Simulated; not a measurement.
Results of a calculation; reference values are marked as such.
Question: The nobelium ion No+, 101 electrons, occupied as [Rn] 5f14 7s1 (the NIST ground configuration). Code: a radial shooting solver on a logarithmic mesh with Libxc functionals. Model: scalar-relativistic Kohn-Sham, r2SCAN, spin-unpolarised, spherical densities, finite nucleus; meta-GGA in the generalised Kohn-Sham scheme; Fermi nuclear charge, rms radius 5.9 fm (estimated from 0.836 A^(1/3) + 0.57 fm). Some entries of the table are withheld. Estimate them.

orbital,occ.,eigenvalue (eV),<1/r> (bohr^-1),<r^2> (bohr^2)
1s,2,-150102.3,149.8,0.0001927
2s,2,-29289.91,35.42,0.002837
2p,6,-23313.78,27.63,0.002707
3s,2,-7649.535,12.90,(1)
3p,6,-6024.127,10.76,(2)
3d,10,-4831.342,9.830,0.01728
4s,2,-2071.866,5.650,0.08232
4p,6,-1542.083,4.821,0.09915
4d,10,-1085.160,4.341,0.1072
4f,14,-629.7753,(3),(4)
5s,2,-484.3623,2.611,0.3350
5p,6,-314.6776,2.209,0.4346
5d,10,-156.5365,1.861,0.5835
6s,2,-72.1632,1.101,1.641
6p,6,-33.5643,0.8303,2.736
5f,14,-13.0082,1.285,1.371
7s,1,-9.5698,0.3578,13.58

Answer: 
(1) 3s <r^2> (bohr^2): 0.01822
(2) 3p <r^2> (bohr^2): 0.02051
(3) 4f <1/r> (bohr^-1): 3.995
(4) 4f <r^2> (bohr^2): 0.1006

The run behind this needed 0.17 s of wall time on one thread (processor not recorded).
